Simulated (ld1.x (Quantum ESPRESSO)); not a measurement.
## How hard is this Ac (Z = 89) TM semilocal potential?

```json
{
  "Element": "actinium (Ac)",
  "Generator": "ld1.x (Quantum ESPRESSO) 7.5",
  "Type": "norm-conserving Troullier–Martins (semilocal form)",
  "Functional": "LDA (PZ)",
  "Relativity": "scalar-relativistic",
  "Frozen core": "[Xe] 4f14 5d10 6s2",
  "Valence charge": "9",
  "Reference configuration": "5f0 6p6 6d0 7s0 7p0 (charge +3)",
  "Partial waves": "7s (bound, empty): rc 2.55 bohr; 6d (bound, empty): rc 3.65 bohr; 5f (bound, empty): rc 1.95 bohr; 6p (bound): rc 2.20 bohr",
  "Local potential": "the p channel",
  "Core correction": "a·sin(br)/r model core inside 1.95 bohr"
}
```

The pseudo-atom Hamiltonian at the reference potential is diagonalised in spherical Bessel functions j_l(qr) that vanish at 20 bohr, with q² up to the cutoff. All-electron valence levels (Ry): 7s -1.5054, 6d -1.5497, 5f -1.5575, 6p -3.0472, 7p -1.1006.

Problem. How do the lowest levels (Ry) of each channel move with the cutoff, and are there ghosts?

Solution.

```
cutoff (Ry)     s #1     s #2     d #1     d #2     f #1     f #2     p #1     p #2     p #3  Σ f·Δε (mRy)
          8  -1.4748  -0.6866  -1.5482  -0.6807  -0.8331  -0.4540  -2.9846  -1.0939  -0.5707         376.0
         12  -1.4949  -0.7942  -1.5497  -0.6820  -0.9046  -0.4780  -3.0075  -1.0966  -0.5715         238.6
         15  -1.4956  -0.9482  -1.5497  -0.6820  -0.9658  -0.4969  -3.0322  -1.1027  -0.5735          90.2
         21  -1.4959  -1.1662  -1.5497  -0.6820  -1.0709  -0.5257  -3.0444  -1.1073  -0.5752          16.8
         30  -1.5014  -1.2180  -1.5497  -0.6820  -1.2835  -0.5711  -3.0454  -1.1079  -0.5755          10.7
         40  -1.5043  -1.2246  -1.5497  -0.6820  -1.4438  -0.5970  -3.0469  -1.1081  -0.5755           1.9
         45  -1.5045  -1.2246  -1.5497  -0.6820  -1.5034  -0.6055  -3.0471  -1.1082  -0.5756           0.5
         55  -1.5052  -1.2250  -1.5497  -0.6820  -1.5425  -0.6110  -3.0472  -1.1083  -0.5756           0.4
        400  -1.5054  -1.2261  -1.5497  -0.6820  -1.5575  -0.6132  -3.0472  -1.1083  -0.5756           0.0
```

Result: ghost state, extra bound levels that the all-electron valence spectrum of the same l lacks: s at -16.7 eV; the semilocal form is local in each channel, so this says nothing of the separable form that plane-wave codes build from it (a true bound ghost makes a file unfit for plane-wave use); 10 mRy is reached at 35 Ry and 1 mRy at 45 Ry.

The cutoffs count occupied waves only; the empty 5f level needs 60 Ry at the loose tolerance. 1 of 9 tests not solved or not reliable.

The run behind this needed 4.8 s on one thread (processor not recorded).
